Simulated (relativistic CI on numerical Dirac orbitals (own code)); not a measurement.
Energy levels of No13+

These numbers are calculated, not measured: Dirac-Coulomb-Breit CI, separate exchange-only KLI orbitals for each configuration, model QED, unscaled Slater integrals (own radial code, finite nucleus).

Configurations in the expansion (outside the closed core [Xe] 4f14 5d10): 5f7 6s2 6p2, 5f9 6s2, 5f9 6s 6p, 5f8 6s2 7s. The list is cut by size and lacks configurations that can hold low levels.

```tsv
No.	Configuration	Term	J	E (cm⁻¹)	%	Next component (%)	Lifetime (s)
1	5f7 6s2 6p2	10P°	7/2	0.0	22	19 8S°	
2	5f7 6s2 6p2	4H°	7/2	25610.8	12	9 2G°	2.72e-03
3	5f7 6s2 6p2	6D°	5/2	38366.0	17	12 6P°	1.27e-03
4	5f7 6s2 6p2	6I°	9/2	41522.9	16	12 4H°	4.64e-03
5	5f7 6s2 6p2	6I°	7/2	41526.0	21	14 4H°	2.26e-03
6	5f7 6s2 6p2	6P°	3/2	45939.8	26	18 8D°	4.95e-02
7	5f7 6s2 6p2	6I°	17/2	47022.7	25	21 4K°	
8	5f7 6s2 6p2	6I°	11/2	49031.4	18	10 4H°	5.24e-02
9	5f7 6s2 6p2	6I°	13/2	51678.9	16	10 4I°	1.01e+00
10	5f7 6s2 6p2	6I°	9/2	52642.7	12	11 6D°	5.12e-03
11	5f7 6s2 6p2	6I°	15/2	53655.9	22	11 4K°	9.68e-02
12	5f7 6s2 6p2	4D°	7/2	56189.3	14	10 6D°	1.73e-03
13	5f7 6s2 6p2	4G°	5/2	59268.1	14	13 6H°	1.80e-03
14	5f7 6s2 6p2	6G°	11/2	62326.5	15	11 6F°	2.11e-02
15	5f7 6s2 6p2	6I°	7/2	63646.7	13	9 8K°	1.35e-03
16	5f7 6s2 6p2	4F°	9/2	64359.0	13	12 6D°	4.28e-03
17	5f7 6s2 6p2	6D°	5/2	65406.5	13	13 6P°	1.26e-03
18	5f7 6s2 6p2	6G°	3/2	66183.2	24	18 4F°	4.51e-03
19	5f7 6s2 6p2	6D°	1/2	66732.5	44	32 8F°	2.67e-03
20	5f7 6s2 6p2	4N°	17/2	67288.1	20	14 2M°	3.55e-03
21	5f7 6s2 6p2	6D°	3/2	67880.6	18	16 6P°	2.11e-03
22	5f7 6s2 6p2	4H°	13/2	68525.2	14	12 6H°	1.41e-02
23	5f7 6s2 6p2	4G°	11/2	69613.6	15	11 2H°	3.63e-03
24	5f7 6s2 6p2	6G°	13/2	71369.7	15	13 4H°	5.79e-03
25	5f7 6s2 6p2	4G°	7/2	72270.8	14	12 4F°	4.24e-03
26	5f7 6s2 6p2	6F°	1/2	73513.2	39	32 4D°	7.47e-03
27	5f7 6s2 6p2	6H°	9/2	75354.3	10	10 4G°	2.26e-03
28	5f7 6s2 6p2	4I°	15/2	76968.2	17	13 6H°	4.68e-03
29	5f7 6s2 6p2	6G°	7/2	77649.1	12	8 8H°	1.07e-03
30	5f7 6s2 6p2	4G°	9/2	78476.4	13	12 2H°	8.15e-03
31	5f7 6s2 6p2	4N°	19/2	78655.6	17	15 4L°	6.44e-03
32	5f7 6s2 6p2	4L°	13/2	79230.3	18	12 4H°	2.72e-03
33	5f7 6s2 6p2	4G°	5/2	79904.4	19	17 6H°	2.89e-03
34	5f7 6s2 6p2	4N°	23/2	80768.2	28	19 2O°	
35	5f7 6s2 6p2	4K°	11/2	81385.5	20	11 2I°	1.81e-03
36	5f7 6s2 6p2	6F°	5/2	82509.9	14	12 4F°	3.73e-03
37	5f7 6s2 6p2	4L°	15/2	82747.0	18	10 4K°	2.07e-03
38	5f7 6s2 6p2	4H°	7/2	83764.5	17	12 2G°	7.99e-04
39	5f7 6s2 6p2	4H°	11/2	84363.0	15	13 6H°	2.70e-03
40	5f7 6s2 6p2	6F°	3/2	84488.2	14	13 4D°	2.28e-03
41	5f7 6s2 6p2	4N°	21/2	84557.5	21	14 4M°	2.05e-01
42	5f7 6s2 6p2	4H°	9/2	85232.2	14	11 4I°	1.74e-03
43	5f7 6s2 6p2	6F°	3/2	85897.4	15	12 4D°	1.41e-03
44	5f7 6s2 6p2	4F°	5/2	86913.7	13	13 4G°	1.61e-03
45	5f7 6s2 6p2	6H°	7/2	88570.8	13	13 4G°	1.53e-03
46	5f7 6s2 6p2	4K°	11/2	89053.6	15	12 4I°	2.82e-03
47	5f7 6s2 6p2	6F°	9/2	89423.5	11	9 6D°	1.29e-03
48	5f7 6s2 6p2	4N°	17/2	89709.4	14	12 4L°	2.53e-03
49	5f7 6s2 6p2	6H°	15/2	90060.9	13	12 4L°	3.99e-03
50	5f7 6s2 6p2	6G°	7/2	90602.8	13	12 4G°	3.05e-03
51	5f7 6s2 6p2	4H°	13/2	91907.3	14	14 4I°	4.66e-03
52	5f7 6s2 6p2	4I°	15/2	92065.3	19	18 4K°	3.46e-03
53	5f7 6s2 6p2	4H°	11/2	92271.1	14	11 4G°	2.32e-03
54	5f7 6s2 6p2	4I°	9/2	92744.7	17	13 2H°	2.71e-03
55	5f7 6s2 6p2	4D°	3/2	93050.7	21	19 6F°	1.33e-03
56	5f7 6s2 6p2	4L°	19/2	94311.3	22	14 4M°	1.76e-02
57	5f7 6s2 6p2	4D°	1/2	94354.2	45	32 6F°	7.79e-03
58	5f7 6s2 6p2	4I°	13/2	94497.0	17	15 4K°	6.29e-03
59	5f7 6s2 6p2	4H°	9/2	94610.6	15	15 4G°	3.43e-03
60	5f7 6s2 6p2	4G°	5/2	94786.8	13	10 4F°	7.08e-04
61	5f7 6s2 6p2	4I°	13/2	94899.0	13	12 4H°	3.19e-03
62	5f7 6s2 6p2	4L°	17/2	95138.7	16	15 4M°	3.24e-03
63	5f7 6s2 6p2	4G°	7/2	95429.0	14	11 4H°	1.10e-03
64	5f7 6s2 6p2	4H°	11/2	95498.9	13	12 4G°	1.47e-03
65	5f7 6s2 6p2	4G°	5/2	97394.0	31	20 6H°	2.88e-03
66	5f7 6s2 6p2	4K°	11/2	98734.4	16	10 2I°	2.14e-03
67	5f7 6s2 6p2	4G°	7/2	99833.9	18	15 4H°	1.97e-03
68	5f7 6s2 6p2	4L°	19/2	100161.5	18	13 4M°	5.10e-03
69	5f7 6s2 6p2	4L°	17/2	100287.6	17	15 4K°	2.14e-03
70	5f7 6s2 6p2	4H°	13/2	100553.2	17	12 2I°	1.33e-03
```

Energies count from the lowest computed level; ° marks odd parity; lifetimes are radiative, by E1, M1, E2, M2 decay to levels of this space only; some are left blank where a channel outside the calculation adds to the decay or the decay crosses a small, uncertain gap.

The mean weight of the leading LS term, summed over parents, in these 70 levels is 18 %, and that of the leading jj configuration (from the same eigenvectors) 61 %, so jj coupling describes them better and the LS labels are nominal.

At this charge energies of transitions that change n are usually good to better than 1 %, and those within a shell (Δn = 0) to a few per cent. Terms inside the open d or f shell come out 10 to 20 % too wide with unscaled integrals. Levels and lines within the n = 5 or 6 shells can be off by up to 10 % or somewhat more, and those that change n by about 2 %, since core polarisation is missing.

LS names give the leading component of a level, which can be under half, so a name can repeat, a term be missing and a line seem to break the LS rules.

The calculation behind this needed 26 s of wall time on one thread (processor not recorded).
